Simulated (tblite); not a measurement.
Species: C₂H₁₀FNSi₂.
Cartesian coordinates in Å at the GFN2-xTB level; atoms count from 1:
```xyz
16
C2H10FNSi2 angstrom
N     -0.8276   -1.2282    0.1792
C     -1.5580    0.0096   -0.0635
C     -0.7451    0.8888   -1.0019
Si     0.9907    1.2136   -0.2710
Si     1.6240   -0.6822    0.8680
F      3.1644   -0.3728    1.3179
H     -1.2896   -1.8024    0.8742
H     -0.7571   -1.7659   -0.6779
H     -2.5638   -0.1749   -0.4759
H     -1.6818    0.5147    0.8984
H     -1.2799    1.8210   -1.1738
H     -0.6650    0.3917   -1.9698
H      0.8659    2.4182    0.5715
H      1.8410    1.6338   -1.3981
H      1.8357   -1.9249    0.1285
H      1.0385   -0.9311    2.1828
```

All values are computed: GFN2-xTB (tblite) harmonic vibrations without scaling, gas phase. The method is semi-empirical: single wavenumbers can be off by several per cent or more. Modes of hydrogen on silicon can be 10 to 20 % off. One conformer, not necessarily the lowest.

Harmonic wavenumbers (cm⁻¹): 50.3, 125.9, 148.6, 171.7, 201.1, 244.4, 346.4, 381.2, 432.1, 471.3, 477.7, 582.1, 656.5, 700.6, 719.8, 738.7, 750.4, 789.6, 796.8, 820.1, 921.6, 972.3, 1015.2, 1038.8, 1129.5, 1209.1, 1253.8, 1301.4, 1354.5, 1488.2, 1500.5, 1547.2, 2150.0, 2174.4, 2236.5, 2257.1, 2833.7, 2963.1, 2977.5, 3008.6, 3398.3, 3428.5.

A = 3528, B = 1448, C = 1089 MHz; mass 123.034 u (most abundant isotopes); point group C1, symmetry number 1.

Task: Zero-point energy?

Result: Half the sum of the wavenumbers: 25883 cm⁻¹ = 309.62 kJ/mol.

Task: Give the ideal-gas entropy at 400 K and 1 bar in the rigid-rotor, harmonic-oscillator model (classical rotation).

Result: Translation 174.98, rotation 122.69, vibration 142.25: S = 439.9 J/(mol K).

Task: And Cp and H(400 K) − H(0)?

Result: Cp = 186.16 J/(mol K), of which vibrations give 152.90 (their classical limit is 42 R = 349.2); H(400 K) − H(0) = 44.15 kJ/mol without the zero-point energy, 30.85 from vibrations.

Task: What must be added to the electronic energy to get the Gibbs energy at 400 K and 1 bar?

Result: ZPE + [H(400 K) − H(0)] − T·S = 309.62 + 44.15 − 175.97 = 177.80 kJ/mol.

Task: How do the functions run with temperature in this model?

Result: 
| T (K) | S (J/(mol K)) | Cp (J/(mol K)) | H − H(0) (kJ/mol) | G − H(0) (kJ/mol) | ln q(vib) |
| --- | --- | --- | --- | --- | --- |
| 150 | 309.5 | 90.7 | 8.94 | -37.48 | 2.17 |
| 250 | 365.5 | 132.1 | 20.09 | -71.29 | 4.38 |
| 298.15 | 390.5 | 151.1 | 26.92 | -89.50 | 5.48 |
| 600 | 525.7 | 236.7 | 86.78 | -228.62 | 12.40 |
| 900 | 631.5 | 284.5 | 165.56 | -402.78 | 18.78 |

q(vib) and H(0) count from the zero-point level.

Hindered rotation and anharmonicity are outside this model. Other conformers, if any are populated, would add a mixing term that is left out. The structure is chiral; the term R ln 2 for an equal mix with its mirror image is left out.

Time: 0.53 s. Hardware: one thread, Arm Neoverse V1 (aarch64), no GPU, on a shared host. This covers the Hessian and the dipole derivatives.
